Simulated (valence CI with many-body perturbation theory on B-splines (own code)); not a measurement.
# Fr LXXIV: electric-dipole lines

Method: configuration interaction combined with many-body perturbation theory (CI+MBPT): four valence electrons over a frozen Dirac-Fock core [Ne], a basis of 11 s, 11 p, 9 d, 7 f, 5 g, 2 h, 1 i functions for each j, with the one-electron correlation potential Σ1, the two-electron term Σ2, the three-electron term Σ3, Breit, model QED; selected CI, second order for the rest (own B-spline code, finite nucleus).

The last digits are not significant, and no measured levels were compared; by estimate large intervals hold to a few tenths of a per cent, small ones and those within an open d or f shell to about a per cent.

Lines 101 to 150 of 263 in falling wavelength, among levels below 2374.2 eV, chosen from the strongest by gf and those to the six lowest levels. Wavelengths and rates use the calculated energies. Electric multipoles are in the length gauge, E1 and E2 with the static RPA response of the core. Weak lines are less certain than strong ones. Lines between different terms over intervals too small for the method are left out, as are lines whose strength nearly cancels. The highest levels of a list are the least certain.

Levels are named by their leading jj configuration (3d3/2^4 stands for four electrons in 3d with j = 3/2), which in mixed levels can hold well under half, so a name can repeat and another be missing. Letters in brackets count levels of one name in rising energy.

| λ vac (Å) | Upper | Lower | A (s⁻¹) | S (a.u.) |
| --- | --- | --- | --- | --- |
| 26.11 | (3s^2 3d3/2 3d5/2) J=4 | (3s^2 3p3/2 3d3/2) J=3 | 7.29e+11 | 5.77e-02 |
| 26.02 | (3s^2 3p3/2 3d5/2) J=3 | (3s^2 3p3/2^2) J=2 | 1.28e+12 | 7.81e-02 |
| 25.82 | (3s 3p1/2 3p3/2 3d5/2) J=4 [c] | (3s 3p1/2 3p3/2^2) J=3 | 5.18e+11 | 3.96e-02 |
| 25.68 | (3s 3p1/2 3p3/2 3d5/2) J=3 [b] | (3s 3p1/2 3p3/2^2) J=2 [a] | 1.50e+11 | 8.79e-03 |
| 25.61 | (3s 3p1/2^2 3d5/2) J=2 | (3s 3p1/2^2 3p3/2) J=2 | 1.01e+11 | 4.18e-03 |
| 25.30 | (3s^2 3p3/2 3d5/2) J=1 | (3s^2 3p3/2^2) J=2 | 1.10e+11 | 2.65e-03 |
| 24.82 | (3s 3p1/2 3p3/2 3d5/2) J=3 [d] | (3s 3p1/2 3p3/2^2) J=3 | 7.27e+10 | 3.84e-03 |
| 24.76 | (3s 3p1/2 3p3/2 3d5/2) J=3 [c] | (3s 3p1/2 3p3/2^2) J=2 [a] | 1.89e+11 | 9.90e-03 |
| 23.59 | (3s^2 3p3/2^2) J=2 | (3s^2 3p1/2 3d3/2) J=2 | 5.84e+08 | 1.89e-05 |
| 22.83 | (3s^2 3p3/2^2) J=2 | (3s 3p1/2^2 3p3/2) J=1 | 6.32e+09 | 1.86e-04 |
| 21.83 | (3s^2 3p3/2^2) J=0 | (3s 3p1/2^2 3p3/2) J=1 | 5.10e+09 | 2.62e-05 |
| 21.61 | (3s^2 3p3/2^2) J=2 | (3s 3p1/2^2 3p3/2) J=2 | 1.94e+09 | 4.83e-05 |
| 12.81 | (3s 3p1/2 3p3/2 3d3/2) J=2 [a] | (3s^2 3p1/2 3d3/2) J=2 | 1.16e+11 | 6.04e-04 |
| 12.75 | (3s 3p1/2 3p3/2^2) J=2 [a] | (3s^2 3p1/2 3p3/2) J=2 | 4.67e+10 | 2.39e-04 |
| 12.71 | (3s 3p1/2 3p3/2 3d5/2) J=2 [a] | (3s^2 3p1/2 3d5/2) J=2 | 1.02e+12 | 5.17e-03 |
| 12.68 | (3s 3p1/2 3p3/2 3d3/2) J=1 [a] | (3s^2 3p1/2 3d3/2) J=2 | 9.25e+10 | 2.79e-04 |
| 12.60 | (3s 3p1/2 3p3/2^2) J=2 [a] | (3s^2 3p1/2 3p3/2) J=1 | 2.06e+12 | 1.02e-02 |
| 12.59 | (3s 3p1/2 3p3/2 3d3/2) J=3 [a] | (3s^2 3p1/2 3d3/2) J=2 | 9.26e+10 | 6.38e-04 |
| 12.59 | (3s 3p1/2 3p3/2 3d3/2) J=2 [c] | (3s^2 3p1/2 3d3/2) J=1 | 3.81e+11 | 1.88e-03 |
| 12.58 | (3s 3p1/2 3p3/2 3d3/2) J=2 [a] | (3s 3p1/2^2 3p3/2) J=1 | 4.91e+11 | 2.41e-03 |
| 12.50 | (3s 3p1/2 3p3/2 3d3/2) J=0 [a] | (3s 3p1/2^2 3p3/2) J=1 | 1.53e+11 | 1.47e-04 |
| 12.46 | (3s 3p1/2 3p3/2 3d3/2) J=1 [a] | (3s 3p1/2^2 3p3/2) J=1 | 1.50e+07 | 4.31e-08 |
| 12.44 | (3s 3p1/2 3p3/2^2) J=3 | (3s^2 3p1/2 3p3/2) J=2 | 1.47e+12 | 9.76e-03 |
| 12.43 | (3s 3p1/2 3p3/2 3d5/2) J=3 [b] | (3s^2 3p1/2 3d5/2) J=3 | 1.06e+12 | 7.06e-03 |
| 12.42 | (3p1/2^2 3p3/2^2) J=2 | (3s^2 3p1/2 3d3/2) J=2 | 2.05e+11 | 9.70e-04 |
| 12.37 | (3s 3p1/2 3p3/2 3d5/2) J=4 [b] | (3s^2 3p1/2 3d5/2) J=3 | 5.71e+11 | 4.81e-03 |
| 12.34 | (3p1/2^2 3p3/2 3d3/2) J=2 | (3s 3p1/2^2 3d3/2) J=2 | 5.57e+11 | 2.58e-03 |
| 12.32 | (3s 3p1/2 3p3/2 3d5/2) J=2 [b] | (3s^2 3p1/2 3d5/2) J=3 | 1.28e+12 | 5.90e-03 |
| 12.21 | (3s 3p1/2 3p3/2 3d5/2) J=3 [c] | (3s^2 3p1/2 3d5/2) J=3 | 3.23e+11 | 2.04e-03 |
| 12.21 | (3p1/2^2 3p3/2^2) J=2 | (3s 3p1/2^2 3p3/2) J=1 | 2.79e+12 | 1.25e-02 |
| 12.20 | (3s 3p1/2 3p3/2 3d3/2) J=2 [a] | (3s 3p1/2^2 3p3/2) J=2 | 7.88e+10 | 3.53e-04 |
| 12.19 | (3s 3p1/2 3p3/2 3d3/2) J=2 [d] | (3s^2 3p1/2 3d3/2) J=1 | 6.38e+12 | 2.85e-02 |
| 12.18 | (3s 3p1/2 3p3/2 3d5/2) J=3 [c] | (3s^2 3p1/2 3d5/2) J=2 | 6.34e+12 | 3.96e-02 |
| 12.17 | (3s 3p1/2 3p3/2 3d5/2) J=4 [c] | (3s^2 3p1/2 3d5/2) J=3 | 3.98e+12 | 3.19e-02 |
| 12.16 | (3s 3p1/2 3p3/2 3d3/2) J=1 [d] | (3s^2 3p1/2 3d3/2) J=1 | 2.38e+12 | 6.33e-03 |
| 12.16 | (3s 3p1/2 3p3/2^2) J=0 | (3s^2 3p1/2 3p3/2) J=1 | 2.52e+12 | 2.24e-03 |
| 12.12 | (3s 3p1/2 3p3/2 3d3/2) J=2 [b] | (3s^2 3p1/2 3d3/2) J=2 | 3.44e+12 | 1.51e-02 |
| 12.11 | (3s 3p1/2 3p3/2 3d3/2) J=0 [b] | (3s^2 3p1/2 3d3/2) J=1 | 4.63e+12 | 4.06e-03 |
| 12.11 | (3s 3p1/2 3p3/2 3d5/2) J=1 [b] | (3s^2 3p1/2 3d5/2) J=2 | 2.28e+12 | 6.00e-03 |
| 12.09 | (3s 3p1/2 3p3/2^2) J=2 [b] | (3s^2 3p1/2 3p3/2) J=2 | 4.76e+12 | 2.07e-02 |
| 12.08 | (3s 3p1/2 3p3/2 3d3/2) J=1 [a] | (3s 3p1/2^2 3p3/2) J=2 | 1.46e+11 | 3.82e-04 |
| 12.06 | (3s 3p1/2 3p3/2^2) J=1 [a] | (3s^2 3p1/2 3p3/2) J=2 | 1.72e+10 | 4.48e-05 |
| 12.06 | (3s 3p1/2^2 3p3/2) J=1 | (3s^2 3p1/2^2) J=0 | 2.46e+12 | 6.40e-03 |
| 12.03 | (3p1/2^2 3p3/2 3d3/2) J=3 | (3s 3p1/2^2 3d3/2) J=2 | 2.62e+12 | 1.57e-02 |
| 12.02 | (3p1/2^2 3p3/2 3d3/2) J=1 | (3s 3p1/2^2 3d3/2) J=2 | 1.21e+12 | 3.10e-03 |
| 12.01 | (3s 3p1/2 3p3/2 3d3/2) J=3 [b] | (3s^2 3p1/2 3d3/2) J=2 | 1.55e+12 | 9.28e-03 |
| 12.01 | (3p1/2^2 3p3/2 3d3/2) J=0 | (3s 3p1/2^2 3d3/2) J=1 | 1.89e+12 | 1.61e-03 |
| 12.00 | (3s 3p1/2 3p3/2 3d3/2) J=3 [a] | (3s 3p1/2^2 3p3/2) J=2 | 1.71e+11 | 1.02e-03 |
| 11.99 | (3p1/2^2 3p3/2^2) J=0 | (3s 3p1/2^2 3p3/2) J=1 | 5.08e+12 | 4.33e-03 |
| 11.96 | (3s 3p1/2 3p3/2^2) J=2 [b] | (3s^2 3p1/2 3p3/2) J=1 | 2.34e+11 | 9.89e-04 |

The run behind this took 3.2 min of wall time on one thread of Arm Neoverse V2. The host was shared with other jobs.
